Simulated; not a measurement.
All-electron atom: neutral dubnium in [Rn] 5f14 6d3 7s2 (the NIST ground configuration). All-electron calculation, scalar-relativistic Kohn-Sham, PBE, spin-polarised, spherical densities, point nucleus; open shells are filled with parallel spins first (spin-orbit coupling, left out, can overturn this in heavy ions). Program: a radial shooting solver on a logarithmic mesh with Libxc functionals.

Normalised radial functions P(r) = r R(r), r in bohr:

r,5f up,7s down
0.001702,0.0000,0.0430
0.002728,0.0000,0.0493
0.004409,0.0000,0.0494
0.007068,0.0001,0.0364
0.01142,0.0006,0.0025
0.01831,0.0029,-0.0461
0.02959,0.0141,-0.0725
0.04744,0.0582,-0.0138
0.07667,0.1972,0.0939
0.1229,0.4654,0.0252
0.1986,0.6247,-0.1387
0.3185,0.1155,0.0848
0.5147,-0.8703,0.1117
0.8318,-1.1114,-0.2885
1.333,-0.6125,0.0160
2.155,-0.1773,0.5730
3.455,-0.0264,0.5529
5.583,-0.0013,0.2125
8.951,0.0000,0.0303

5f up: eigenvalue -23.299 eV, 1 radial node at r = 0.338 bohr, <r> = 0.903 bohr, 90 % of the charge inside 1.41 bohr. 7s down: eigenvalue -5.519 eV, 6 radial nodes at r = 0.0117, 0.0503, 0.130, 0.282, 0.583, 1.32 bohr, <r> = 3.19 bohr, 90 % of the charge inside 4.75 bohr.

Cost: the run behind this took 0.34 s on one thread (processor not recorded).
